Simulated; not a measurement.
`CN(C)[Si]N`. Charge 0, multiplicity 1.

Cartesian coordinates in Å:
```
C 1.183 -0.221 -0.070
N -0.231 -0.108 -0.317
C -0.585 -0.474 -1.670
Si -1.504 0.407 0.727
N -0.664 0.850 2.159
H 1.757 0.515 -0.648
H 1.419 -0.081 0.985
H 1.548 -1.217 -0.354
H -1.665 -0.382 -1.811
H -0.090 0.174 -2.405
H -0.298 -1.511 -1.891
H 0.327 0.882 2.342
H -1.199 1.166 2.952
```

Task: What are the harmonic wavenumbers in cm⁻¹ at PBE0-D4/def2-TZVP (finite differences of forces, unscaled)? (Best estimate.)

Result: the program gave: 66, 161, 230, 255, 285, 355, 379, 401, 446, 648, 782, 842, 1019, 1084, 1112, 1166, 1235, 1319, 1435, 1462, 1468, 1479, 1494, 1518, 1584, 2995, 3001, 3040, 3047, 3106, 3134, 3585, 3692.

Task: Is this a minimum?

Result: Yes, all 33 modes are real.

Task: Give the ideal-gas thermochemistry at 298.15 K and 1 bar (rigid rotor, harmonic oscillator; point group C1, symmetry number 1).

Result: Zero-point energy 286.1 kJ/mol; H(298) − E = 308.0 kJ/mol; entropy 346.3 J/(mol·K), of which translation 164.7, rotation 110.4, vibration 71.2; G(298) − E = 204.7 kJ/mol. Modes under 100 cm⁻¹ are hindered rotations or soft bends, so the harmonic entropy is rough.

Task: Rotational constants (cm⁻¹)?

Result: 0.2306, 0.09955, 0.07145.

Wall-clock times of runs on this molecule (13 atoms): PBE0-D4/def2-TZVP relaxation, 41 s; PBE0-D4/def2-TZVP vibrational analysis, 3.4 min. They ran on 4 threads of Arm Neoverse V1. The hosts were shared, so the times are rough. The program was a development build.
